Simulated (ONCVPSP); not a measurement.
## Th (Z = 90): excitation energies, all-electron against ONCV

```json
{
  "Element": "Th (Z = 90)",
  "Generator": "ONCVPSP 4.0.1",
  "Type": "optimised norm-conserving Vanderbilt (ONCV)",
  "Functional": "PW91",
  "Relativity": "fully relativistic",
  "Frozen core": "[Xe] 4f14 5d10",
  "Valence charge": "12",
  "Reference configuration": "6s2 6p6 6d3 7s1",
  "Partial waves": "6s+7s: rc 2.90 bohr, ncon 3, nbas 6, qcut 3.9 1/bohr, 2 projectors; 6p: rc 2.45 bohr, ncon 4, nbas 8, qcut 5.9 1/bohr, 2 projectors, debl 0.6 Ha; 6d: rc 4.00 bohr, ncon 4, nbas 9, qcut 3.1 1/bohr, 2 projectors, debl 2.8 Ha; f scattering state at 0.39 Ha: rc 3.05 bohr, ncon 4, nbas 8, qcut 3.7 1/bohr, 2 projectors, debl 1.9 Ha",
  "Local potential": "polynomial inside 2.15 bohr (lpopt 5, dvloc0 0 Ha)",
  "Core correction": "Teter function, fcfact 5.25, rcfact 1.3"
}
```

Open shells are filled in proportion to 2j + 1.

In the p channel the program set the typed energies aside and used -0.752, 0.250 Ha (j = l + 1/2; the other j can differ). In the f channel the program set the typed energies aside and used -0.091, 1.809 Ha (j = l + 1/2; the other j can differ).

Energies are relative to the spin-unpolarised reference configuration 6s2 6p6 6d3 7s1; without spin polarisation the order of configurations can differ from experiment.

| valence configuration | charge | ΔE all-electron (eV) | error AE − PS (meV) |
| --- | --- | --- | --- |
| 6s2 6p6 6d2 7s2 | 0 | -1.430 | -3.9 |
| 6s2 6p6 6d2 7s1 | +1 | 5.509 | -0.6 |
| 6s2 6p6 6d2 7s0 | +2 | 17.732 | -15 |
| 6s2 6p6 6d2 7s1.5 | +0.5 | 1.408 | -1.3 |

Levels in the configuration 6s2 6p6 6d2 7s2:

```
   level  all-electron (eV)  pseudo (eV)
6s j=1/2            -45.696      -45.563
6p j=3/2            -21.346      -21.331
6p j=1/2            -29.193      -29.147
6d j=5/2             -2.915       -2.919
6d j=3/2             -3.435       -3.434
7s j=1/2             -4.461       -4.455
```

Note: ghosts flagged at negative energy: d3/2 at -165.5 eV; GHOST(+) flagged for s at 46.9 eV, d5/2 at 205.2 eV. A true bound ghost makes a file unfit for plane-wave use.

Cost: the ONCVPSP run behind this needed 7.5 s of wall time on one thread (processor not recorded).
